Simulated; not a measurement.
Reaction (homolysis of the B–S bond): `CB(C)S` → `C[B]C`• + `[SH]`•

Computed with an electronic-structure code on PBE0-D4/def2-TZVP structures; ΔE is electronic, products minus reactants. CBS: MP2 limit from def2 TZ/QZ plus the TZ coupled-cluster correction, frozen cores. This one scheme is used for every species. DFT in def2-TZVPP. Open shells (•) are unrestricted, without spin–orbit coupling. One conformer a species, not always the lowest.

`CB(C)S`:

Z-matrix (Å, degrees):
```
C
B 1 1.567
H 1 1.094 2 111.4
H 1 1.098 2 108.1 3 -115.7
H 1 1.091 2 115.1 3 124.3
C 2 1.568 1 121.3 3 40.5
S 2 1.796 1 122.3 3 -140.4
H 6 1.095 2 110.6 1 47.8
H 6 1.091 2 115.2 1 171.3
H 6 1.097 2 108.8 1 -67.8
H 7 1.344 2 99.1 1 2.1
```

`C[B]C`•:

Cartesian coordinates in Å:
```
C 0.076 -1.397 -0.080
B -0.688 -0.055 -0.094
C -0.152 1.391 -0.001
H 1.090 -1.335 -0.498
H -0.457 -2.229 -0.544
H 0.188 -1.662 0.982
H 0.873 1.514 -0.375
H -0.799 2.140 -0.462
H -0.132 1.633 1.072
```

`[SH]`•:

Cartesian coordinates in Å:
```
S 0.439 -0.505 0.073
H -0.439 0.505 -0.073
```

(1) What is ΔE at CCSD(T)/CBS? (Estimate.)

(2) What do these levels give: PBE-D4, BLYP-D4, r2SCAN-D4, PBE0-D4, CAM-B3LYP-D4, ωB97X-V, r2SCANh, CCSD/def2-SVP, HF/def2-TZVPP, CCSD/def2-TZVPP, HF/CBS(def2), MP2/CBS(def2)? (An estimate is asked.)

Largest T1 diagnostic among the species: 0.012.

Answers

(1) Computed: +4.95 eV.

(2) The program gave: PBE-D4 4.91, BLYP-D4 4.71, r2SCAN-D4 4.74, PBE0-D4 4.86, CAM-B3LYP-D4 4.76, ωB97X-V 4.93, r2SCANh 4.70, CCSD/def2-SVP 4.68, HF/def2-TZVPP 3.57, CCSD/def2-TZVPP 4.70, HF/CBS(def2) 3.55, MP2/CBS(def2) 5.14 eV.

In def2-TZVPP, CCSD(T) changes the Hartree–Fock value by +1.27 eV (the triples alone add +0.14 eV) and MP2 changes it by +1.46 eV; breaking electron pairs costs correlation energy, which Hartree–Fock lacks. At CCSD(T), def2-SVP lies −0.17 eV from the extrapolated value and def2-TZVPP −0.11 eV: correlation converges slowly with the basis, and small sets miss more of it in the bonded molecule than in its fragments. From r2SCAN to r2SCAN0 (25 % exact exchange), in def2-TZVPP and without D4, ΔE moves by −0.05 eV: exact exchange takes away binding that semilocal exchange gives to molecules.

Wall times of runs on species here (2 to 11 atoms): BLYP-D4/def2-TZVPP single point (3 runs), 0.81 to 3 s each on 2 threads; PBE0-D4/def2-TZVPP single point (3 runs), 1 to 3.9 s each on 2 threads; CCSD(T)/def2-SVP single point (3 runs), 0.41 to 5.5 s each on 2 threads; r2SCAN-D4/def2-TZVPP single point (3 runs), 1.9 to 6.5 s each on 2 threads; CCSD(T)/def2-TZVPP single point (3 runs), 1.4 s to 2.2 min each on 2 threads, plus one NVIDIA H100 GPU for one of the runs; PBE0-D4/def2-TZVP vibrational analysis (3 runs), 3.9 s to 2.7 min each on 2 threads. The processor was AMD EPYC 7R13 (where recorded). Some hosts and some GPUs were shared, and the program was a development build.
